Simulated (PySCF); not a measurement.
Cost against size for one kind of job: PySCF 2.14.0, PBE0-D3(BJ)/def2-SVP geometry optimisation, gas phase; work: geometry optimisation from a GFN2-xTB start shaken at random. Hardware: Arm Neoverse V1, one thread, shared host. Times come from a shared host and carry two figures at best. Peak memory is the resident size of the whole Python process, interpreter and libraries included.

```
  species (SMILES)  atoms  electrons  basis functions  SCF cycles  gradient evaluations  wall time  peak memory
     CC(C)=N[SiH3]     14         48              119          71                    11       55 s     0.51 GiB
       CN[SiH]1CC1     14         48              119          62                    10       46 s     0.49 GiB
       C=CC[SiH2]N     14         48              119          69                    11       52 s     0.52 GiB
C[O+](C)[AlH2-][I]     13         94              126          93                    15          ?            ?
 ClB(Cl)C1=C(Br)C1      9         94              134          50                     7          ?            ?
```

**Question.** Estimate the withheld figures.

**Answer.** `C[O+](C)[AlH2-][I]`: 1.9 min, 0.55 GiB; `ClB(Cl)C1=C(Br)C1`: 70 s, 0.57 GiB.

**Question.** Which species took longest, and how many times the shortest run?

**Answer.** `C[O+](C)[AlH2-][I]`, at 1.9 min: about 2.5 times the shortest (46 s).
